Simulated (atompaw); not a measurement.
## Pseudopotential generation for O: PAW (atompaw), LDA (PW92), scalar-relativistic.

The input file (atompaw 4.2.0.5):

```
O 8
LDA-PW scalarrelativistic loggrid 1500 logderivrange -4 5 226
2 2 0 0 0 0
2 1 4
0 0 0
c
v
v
1
1.75 1.35 1.55 0.90
y
-1.25
n
y
0.2
n
custom polynom2 7 10 vanderbiltortho besselshape
bessel
1.75
1.75
1.75
1.75
PWSCFOUT
UPFDX 0.0125d0 UPFXMIN -7.d0 UPFZMESH 8.d0
END
```

Command:

```bash
atompaw < O.input > O.log
```

Output (summary file):

```
Completed calculations for O (AE)

 Exchange-correlation type: LDA, Perdew-Wang correlation

 Radial integration grid is logarithmic
 r0 =   9.4606701E-04 h =   7.5685361E-03   n =      1500 rmax =   8.0000000E+01

 Scalar relativistic calculation

 AEatom converged in  28 iterations
   nz     =   8.00
   delta  =       3.932716860767E-17

 All Electron Orbital energies:
  n  l      occupancy      energy
  1  0      2.0000000E+00 -3.7548095E+01
  2  0      2.0000000E+00 -1.7458504E+00
  2  1      4.0000000E+00 -6.7600781E-01

 Total energy
   Total                    :     -149.05266444533015

 ---
 Completed calculations for O (SC)

 Exchange-correlation type: LDA, Perdew-Wang correlation

 Radial integration grid is logarithmic
 r0 =   9.4606701E-04 h =   7.5685361E-03   n =      1500 rmax =   8.0000000E+01

 Scalar relativistic calculation

 SCatom converged in   1 iterations
   nz     =   8.00
   delta  =       4.217475771912E-17

 Valence Electron Orbital energies:
  n  l      occupancy      energy
   2  0      2.0000000E+00 -1.7458504E+00
   2  1      4.0000000E+00 -6.7600781E-01

 Total energy
   Total                    :     -149.05266444371674
   Valence                  :      -40.16601711166835

 PAW parameters:
       lmax =            1
         rc =    1.7495999165295342
        irc =          995
   rc_shape =    1.3524235598535161
    rc_vloc =    1.5499473334357516
    rc_core =   0.90521799010107307
   Vloc: truncated form - Vps(r)=A.sin(qr)/r for r<rc
   Projector type: improved polynomial pseudization + Vanderbilt ortho.
   Bessel compensation charge shape zeroed at   1.3524E+00

 Number of basis functions     4
 No.   n  nodes  l      Energy         Cp coeff         Occ
  1    2    1    0   -0.1745850E+01  0.6868859E+03  0.2000000E+01
  2  999    2    0   -0.1250000E+01  0.3835667E+02  0.0000000E+00
  3    2    0    1   -0.6760078E+00  0.2182115E+03  0.4000000E+01
  4  999    1    1    0.2000000E+00  0.9531492E-01  0.0000000E+00

 Eigenvalues of overlap operator (in the basis of projectors):
    1        2.62575306E-03
    2        7.28723819E-02
    3        9.05304896E+01
    4        1.50776755E+02

 Orbital leakage outside PAW augmentation regions
   orb  is_core?  %out_of_sphere
   1 0    T           0.00
   2 0    F          12.50
   2 1    F          20.55

 Summary of PAW energies
   Total valence energy     :    -40.16605316410485
   Smooth energy            :     17.73950628836967
   One center               :    -57.90555945247452
   Smooth kinetic           :      9.24131351611605
   Vloc energy              :      4.66741264000507
   Smooth exch-corr         :     -3.87974112777990
   One-center xc            :    -11.66486059180375
```

The run took about 2.9 s on one core of a shared server CPU.
